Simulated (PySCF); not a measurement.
Intended: CH$_{2}$N (SMILES C=[N]), doublet (typed; the unrestricted solution is spin-contaminated), geometry from GFN2-xTB, CCSD/def2-SVP (PySCF).

Input for PySCF:
```python
from pyscf import gto, scf, cc

mol = gto.Mole()
mol.atom = '''
C 
N  1 1.213614
H  1 1.097234 2 123.890055
H  1 112.219889 3 1.097234 2 180.000000
'''
mol.basis = 'def2-svp'
mol.charge = 0
mol.spin = 1
mol.verbose = 4
mol.build()

mf = scf.UHF(mol)
mf.kernel()

mycc = cc.CCSD(mf)
mycc.kernel()
print('E(CCSD) = %.10f' % mycc.e_tot)
```

Output, abridged:

```
PySCF version 2.14.0

[INPUT] verbose = 4
[INPUT] num. atoms = 4
[INPUT] num. electrons = 15
[INPUT] charge = 0
[INPUT] spin (= nelec alpha-beta = 2S) = 1
[INPUT] symmetry False subgroup None
[INPUT] Mole.unit = angstrom
[INPUT] Symbol           X                Y                Z      unit          X                Y                Z       unit  Magmom
[INPUT]  1 C      0.000000000000   0.000000000000   0.000000000000 AA    0.000000000000   0.000000000000   0.000000000000 Bohr   0.0
[INPUT]  2 N      1.213614000000   0.000000000000   0.000000000000 AA    2.293398080938   0.000000000000   0.000000000000 Bohr   0.0
[INPUT]  3 H     -0.611818811690   0.000000000000   0.910823908567 AA   -1.156169991952   0.000000000000   1.721207734898 Bohr   0.0
[INPUT]  4 H    -64.346288951874  -0.000000000000  91.939428893670 AA  -121.596863251169  -0.000000000000 173.740340657960 Bohr   0.0

nuclear repulsion = 23.0887527260256
number of shells = 18
number of NR pGTOs = 62
number of NR cGTOs = 38
basis = def2-svp
ecp = {}

******** <class 'pyscf.scf.uhf.UHF'> ********
method = UHF
initial guess = minao
damping factor = 0
level_shift factor = 0
DIIS = <class 'pyscf.scf.diis.CDIIS'>
diis_start_cycle = 1
diis_space = 8
diis_damp = 0
SCF conv_tol = 1e-09
SCF conv_tol_grad = None
SCF max_cycles = 50
direct_scf = True
direct_scf_tol = 1e-13
number electrons alpha = 8  beta = 7
Set gradient conv threshold to 3.16228e-05
init E= -93.0038956264683

cycle= 1 E= -93.1931549859243  delta_E= -0.189  |g|= 0.283  |ddm|= 1.35
cycle= 2 E= -93.2164798691062  delta_E= -0.0233  |g|= 0.276  |ddm|= 0.389
cycle= 3 E= -93.2498596994319  delta_E= -0.0334  |g|= 0.0356  |ddm|= 0.21
cycle= 4 E= -93.2514805308937  delta_E= -0.00162  |g|= 0.0142  |ddm|= 0.0674
cycle= 5 E= -93.2517689335223  delta_E= -0.000288  |g|= 0.0061  |ddm|= 0.0258
cycle= 6 E= -93.2518822145427  delta_E= -0.000113  |g|= 0.0034  |ddm|= 0.0152
cycle= 7 E= -93.2519349434632  delta_E= -5.27e-05  |g|= 0.00115  |ddm|= 0.0138
cycle= 8 E= -93.2519399715628  delta_E= -5.03e-06  |g|= 0.000357  |ddm|= 0.00458
cycle= 9 E= -93.2519402431004  delta_E= -2.72e-07  |g|= 9.97e-05  |ddm|= 0.000974
cycle= 10 E= -93.2519402682004  delta_E= -2.51e-08  |g|= 3.66e-05  |ddm|= 0.000269
cycle= 11 E= -93.2519402712125  delta_E= -3.01e-09  |g|= 7.2e-06  |ddm|= 0.000105
cycle= 12 E= -93.2519402713148  delta_E= -1.02e-10  |g|= 1.51e-06  |ddm|= 2.32e-05
Extra cycle  E= -93.2519402713164  delta_E= -1.65e-12  |g|= 8.64e-07  |ddm|= 3.09e-06
converged SCF energy = -93.2519402713164  <S^2> = 0.75  2S+1 = 2

******** <class 'pyscf.cc.uccsd.UCCSD'> ********
CC2 = 0
CCSD nocc = (np.int64(8), np.int64(7)), nmo = (38, 38)
max_cycle = 50
direct = 0
conv_tol = 1e-07
conv_tol_normt = 1e-06
diis_space = 6
diis_start_cycle = 0
diis_start_energy_diff = 1e+09
Init t2, MP2 energy = -0.306680558444946
Init E_corr(UCCSD) = -0.306680558445543
cycle = 1  E_corr(UCCSD) = -0.295099904878266  dE = 0.0115806536  norm(t1,t2) = 0.101726
cycle = 2  E_corr(UCCSD) = -0.310887195376237  dE = -0.0157872905  norm(t1,t2) = 0.0351784
cycle = 3  E_corr(UCCSD) = -0.310539209425706  dE = 0.000347985951  norm(t1,t2) = 0.01924
cycle = 4  E_corr(UCCSD) = -0.314092614489653  dE = -0.00355340506  norm(t1,t2) = 0.0107859
cycle = 5  E_corr(UCCSD) = -0.313870150179139  dE = 0.000222464311  norm(t1,t2) = 0.0022313
cycle = 6  E_corr(UCCSD) = -0.313840043583742  dE = 3.01065954e-05  norm(t1,t2) = 0.000552824
cycle = 7  E_corr(UCCSD) = -0.31385730769473  dE = -1.7264111e-05  norm(t1,t2) = 0.000224352
cycle = 8  E_corr(UCCSD) = -0.313851754224034  dE = 5.5534707e-06  norm(t1,t2) = 6.19078e-05
cycle = 9  E_corr(UCCSD) = -0.31385033596251  dE = 1.41826152e-06  norm(t1,t2) = 2.90779e-05
cycle = 10  E_corr(UCCSD) = -0.313849965356288  dE = 3.70606222e-07  norm(t1,t2) = 1.18118e-05
cycle = 11  E_corr(UCCSD) = -0.313850106380339  dE = -1.4102405e-07  norm(t1,t2) = 4.61253e-06
cycle = 12  E_corr(UCCSD) = -0.313850236770162  dE = -1.30389823e-07  norm(t1,t2) = 2.23762e-06
cycle = 13  E_corr(UCCSD) = -0.313850189463741  dE = 4.73064202e-08  norm(t1,t2) = 6.05817e-07
UCCSD converged
E(UCCSD) = -93.56579046078014  E_corr = -0.3138501894637414
E(CCSD) = -93.5657904608
```

Problem. What went wrong, and how is it mended?

Solution. Distance and angle are swapped in row 4. The run ends without an error, but with the wrong result: -93.56579 Eh against -93.64364 Eh for the correct input (48.85 kcal/mol). Signs: nuclear repulsion 23.09 Eh in place of 28.02 Eh; <S^2> 0.75 in place of 0.90. Mend: distance first, then angle.
```diff
 H  1 1.097234 2 123.890055
-H  1 112.219889 3 1.097234 2 180.000000
+H  1 1.097234 3 112.219889 2 180.000000
 '''
```
